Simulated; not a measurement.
Q: Species: Md41+. Configuration: [Ar] 3d(3/2: 4, 5/2: 5) 4s2 4p6 4d10 4f14 5s1 (not the ground configuration). Method: Dirac Kohn-Sham, LDA (Slater exchange, Perdew-Wang correlation), spin-unpolarised, spherical densities, finite nucleus; Fermi nuclear charge, rms radius 5.89 fm (estimated from 0.836 A^(1/3) + 0.57 fm); computed with a radial shooting solver on a logarithmic mesh with Libxc functionals.

Spin-orbit splittings of the eigenvalues, e(l+1/2) - e(l-1/2), with zeta = 2 splitting/(2l+1) and mean radii in bohr:

shell  occ.  splitting (eV)  zeta (eV)  <r> j=l-1/2  <r> j=l+1/2
2p        6            6161       4107      0.03875      0.05026
3p        6               ?          ?       0.1182       0.1385
3d        9           282.8      113.1       0.1185       0.1244
4p        6           418.5      279.0       0.2657       0.3021
4d       10           76.21      30.48       0.2928       0.3028
4f       14           22.69      6.483       0.2795       0.2840

Estimate the 3p splitting.

A: 1472 eV (zeta = 981.1 eV).

Time and hardware: the run behind this took 0.1 s of wall time on one thread of Arm Neoverse V2. The host was shared with other jobs, which can slow a run.
